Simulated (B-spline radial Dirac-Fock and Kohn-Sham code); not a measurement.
Method: the Dirac equation of a negative muon with reduced mass in the field of a spherical finite nucleus, with the Uehling potential to all orders; nuclear polarisation, deformation, hyperfine structure, self-energy, higher-order vacuum polarisation, relativistic recoil and electron screening are left out. Computed with a B-spline atomic structure program. The nuclear charge is a Fermi distribution (skin thickness 2.3 fm).

Problem. A muonic atom of atomic mass 203.99 u emits these computed lines: 2p3/2 → 1s1/2 6247 keV, 3d5/2 → 2p3/2 2719 keV, 4f7/2 → 3d5/2 1033 keV, 5g9/2 → 4f7/2 475.1 keV. Which element is it, and what rms charge radius was used?

Solution. Radon (Z = 86, nuclide ²⁰⁴Rn); the high transitions hardly feel the nucleus and fix Z. The 2p → 1s line lies 11800 keV below the value for a point nucleus without QED, which for this nuclear model gives a radius near 5.56 fm (5.5568 fm was used).
